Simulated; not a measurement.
The numbers below are computed, except where a source is named.
All-electron atom: neutral niobium in [Kr] 4d4 5s1 (the NIST ground configuration).

Level of theory: scalar-relativistic Kohn-Sham, B86b exchange with PBE correlation, spin-polarised, spherical densities, finite nucleus; open shells are filled with parallel spins first (spin-orbit coupling, left out, can overturn this in heavy ions); Fermi nuclear charge, rms radius 4.324 fm (a radial shooting solver on a logarithmic mesh with Libxc functionals).

Energy parts (hartree):
total: -3820.22207
kinetic: 3933.34458
electron-nucleus: -9203.71365
Hartree: 1569.50642
exchange-correlation: -119.35942

Orbitals (lengths in bohr, moments of r in powers of bohr; <r^-3> diverges for s and p1/2; r(90%) holds 90 % of the orbital's charge):
orbital  occ.  eigenvalue (hartree)  <r^-3>      <r^4>  r(90%)
1s up       1             -691.2596       -  7.985e-06  0.0646
1s down     1             -691.2596       -  7.985e-06  0.0646
2s up       1             -96.67524       -   0.001493   0.244
2s down     1             -96.66361       -   0.001492   0.244
2p up       3             -86.31855    2347   0.001071   0.224
2p down     3             -86.30995    2347   0.001070   0.224
3s up       1             -16.11442       -    0.07871   0.655
3s down     1             -16.10796       -    0.07865   0.655
3p up       3             -12.72915   384.0    0.08780   0.674
3p down     3             -12.72198   383.8    0.08767   0.674
3d up       5              -7.19687   50.50     0.1004   0.694
3d down     5              -7.18588   50.49    0.09995   0.694
4s up       1              -2.15770       -      3.605    1.70
4s down     1              -2.08652       -      3.489    1.68
4p up       3              -1.28533   51.24      6.290    1.95
4p down     3              -1.20316   52.84      6.043    1.93
5s up       1              -0.16513       -      365.8    5.40
4d up       4              -0.13694   2.775      83.49    3.62
5p up       0              -0.05020   2.578       1808    8.04

The highest occupied level is 4d up at -3.726 eV. For comparison, the ionisation energy in NIST's Atomic Spectra Database is 6.759 eV (measured). In exact Kohn-Sham theory the highest level is minus the ionisation energy, but local and semilocal functionals leave it too shallow, through self-interaction and a potential that decays too fast; potentials with the right tail come closer. Spin moment in Bohr magnetons: 5. The density falls to 0.001 e/bohr^3 at r = 4.75 bohr. The electron density at the nucleus is 8.41e+04 e/bohr^3 (large components only). The spin density at the nucleus is 7.35 e/bohr^3 (1s 0.05, 2s -0.53, 3s 0.35, 4s -2.62, 5s 10.11).

The calculation behind this needed 0.22 s of wall time on one thread (processor not recorded).
